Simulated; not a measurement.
Reactions of BF$_{2}$H$_{2}$OP, SMILES `FB(F)OP`.

Calculated with an electronic-structure code (gas phase, PBE0-D4/def2-TZVP geometries, no zero-point term in ΔE). CBS: MP2 limit from def2 TZ/QZ plus the TZ coupled-cluster correction, frozen cores. This one scheme is used for every species, atoms too. DFT in def2-TZVPP. No spin–orbit coupling; open shells (•) take unrestricted orbitals. Spin–orbit coupling would lower the free atoms: a little for B, F, O. Bonds to Zn are less sure, by a few kJ/mol each and by 10 to 20 or more in all where they break to atoms, as the def2 sets lack core-valence functions. Scalar relativity is left out up to krypton. One conformer a species, not always the lowest.

| reaction | CCSD(T)/CBS(def2) (kJ/mol) |
| --- | --- |
| `FB(F)OP` → B• + 2 F• + 2 H• + O• + P• | ? |
| `FB(F)OP` + `[AlH2][SiH2][SiH3]` → `[AlH2][SiH2]P` + `FB(F)O[SiH3]` | -127 |
| `FB(F)OP` + `[NH2][ZnH]` → `P[NH][ZnH]` + `OB(F)F` | ? |
| `FB(F)OP` + `O[SiH2][SiH3]` → `O[SiH2]B(F)F` + `[SiH3]OP` | 49 |
| `FB(F)OP` + `PBS` → `PBSP` + `OB(F)F` | -33 |
| `FB(F)OP` + `CC[O][AlH2]` → `[AlH2][O]P` + `CCOB(F)F` | -25 |

(1) Fill in the missing values. (Best estimate.)

Largest T1 diagnostic: 0.016, for `PBSP`.

Answers

(1) Computed: `FB(F)OP` → B• + 2 F• + 2 H• + O• + P•: +2838.7 kJ/mol; `FB(F)OP` + `[NH2][ZnH]` → `P[NH][ZnH]` + `OB(F)F`: -15.0 kJ/mol.

Wall times of runs on species here (5 to 11 atoms): PBE0-D4/def2-TZVPP single point (15 runs), 0.75 to 4.9 s each; PBE0-D4/def2-TZVP vibrational analysis (15 runs), 20 s to 4.2 min each. They ran on 2 to 4 threads of various AMD EPYC, Arm Neoverse and Intel Xeon processors (where recorded). Some hosts were shared, and the program was a development build.
